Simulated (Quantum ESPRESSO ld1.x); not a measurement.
The run below uses ld1.x (Quantum ESPRESSO 7.5).

```
 &input
    atom='Cm',
    iswitch=1,
    rel=1,
    lsd=1,
    dft='SLA-VWN',
    config='[Rn] 5f3.5 5f3.5 6d0.5 6d0.5 7s0.5 7s0.5',
    verbosity='high',
    prefix='ld1',
    max_out_wfc=37,
    file_charge='ld1.rho',
 /
```

It prints (banner and zero overlaps left out):

```
     Program LD1 v.7.5 starts

     --------------------------- All-electron run ----------------------------

     scalar relativistic calculation

     atomic number is 96.00
     dft =SLA-VWN   lsd =1 sic =0 latt =0  beta=0.20 tr2=1.0E-14
     Exchange-correlation= SLA-VWN
                           (   1   2   0   0   0   0   0)
     mesh =2147 r(mesh) =  99.84828 a.u. xmin = -8.00 dx = 0.00800
     1 Ry =  13.60569312 eV, c = 137.03599908

     n l     nl                  e(Ry)          e(Ha)          e(eV)
     1 0     1S 1( 1.00)   -9473.815855881   -4736.907927941-128897.8312389
     2 0     2S 1( 1.00)   -1801.446247503    -900.723123752 -24509.9248211
     2 1     2P 1( 3.00)   -1471.933622374    -735.966811187 -20026.6771634
     3 0     3S 1( 1.00)    -461.578260124    -230.789130062  -6280.0921595
     3 1     3P 1( 3.00)    -371.134761899    -185.567380949  -5049.5456777
     4 0     4S 1( 1.00)    -121.030637265     -60.515318632  -1646.7057091
     4 1     4P 1( 3.00)     -91.563785208     -45.781892604  -1245.7887627
     3 2     3D 1( 5.00)    -298.154412492    -149.077206246  -4056.5974396
     5 0     5S 1( 1.00)     -28.000476070     -14.000238035   -380.9658847
     5 1     5P 1( 3.00)     -18.663328993      -9.331664496   -253.9275269
     4 2     4D 1( 5.00)     -63.834556545     -31.917278273   -868.5133870
     6 0     6S 1( 1.00)      -4.616180290      -2.308090145    -62.8063324
     5 2     5D 1( 5.00)      -9.373895406      -4.686947703   -127.5383443
     4 3     4F 1( 7.00)     -35.070195551     -17.535097776   -477.1543184
     6 1     6P 1( 3.00)      -2.396575621      -1.198287811    -32.6070725
     5 3     5F 1( 3.50)      -0.986675766      -0.493337883    -13.4244077
     5 3     5F 2( 3.50)      -0.986675766      -0.493337883    -13.4244077
     6 2     6D 1( 0.50)      -0.594819317      -0.297409659     -8.0929291
     6 2     6D 2( 0.50)      -0.594819317      -0.297409659     -8.0929291
     7 0     7S 1( 0.50)      -0.748280768      -0.374140384    -10.1808785
     7 0     7S 2( 0.50)      -0.748280768      -0.374140384    -10.1808785
     1 0     1S 2( 1.00)   -9473.815855881   -4736.907927941-128897.8312389
     2 0     2S 2( 1.00)   -1801.446247503    -900.723123752 -24509.9248211
     2 1     2P 2( 3.00)   -1471.933622374    -735.966811187 -20026.6771634
     3 0     3S 2( 1.00)    -461.578260124    -230.789130062  -6280.0921595
     3 1     3P 2( 3.00)    -371.134761899    -185.567380949  -5049.5456777
     4 0     4S 2( 1.00)    -121.030637265     -60.515318632  -1646.7057091
     4 1     4P 2( 3.00)     -91.563785208     -45.781892604  -1245.7887627
     3 2     3D 2( 5.00)    -298.154412492    -149.077206246  -4056.5974396
     5 0     5S 2( 1.00)     -28.000476070     -14.000238035   -380.9658847
     5 1     5P 2( 3.00)     -18.663328993      -9.331664496   -253.9275269
     4 2     4D 2( 5.00)     -63.834556545     -31.917278273   -868.5133870
     6 0     6S 2( 1.00)      -4.616180290      -2.308090145    -62.8063324
     5 2     5D 2( 5.00)      -9.373895406      -4.686947703   -127.5383443
     4 3     4F 2( 7.00)     -35.070195551     -17.535097776   -477.1543184
     6 1     6P 2( 3.00)      -2.396575621      -1.198287811    -32.6070725

     final scf error:  6.4E-15 reached in  33 iterations

     Etot =  -62420.289869 Ry,  -31210.144934 Ha, -849271.308604 eV
     Total magnetization:    0.00 Bohr mag.

     Ekin =   74967.513055 Ry,   37483.756527 Ha, 1019984.976818 eV
     Encl = -159415.319922 Ry,  -79707.659961 Ha,-2168955.921969 eV
     Eh   =   23017.037810 Ry,   11508.518905 Ha,  313162.753047 eV
     Exc  =    -989.520811 Ry,    -494.760406 Ha,  -13463.116499 eV
```

Run on one thread of a shared host, so times are rough (Intel(R) Xeon(R) Processor @ 2.60GHz): 1.1 s of CPU time, 1.6 s wall, 33 iterations on 2147 mesh points.
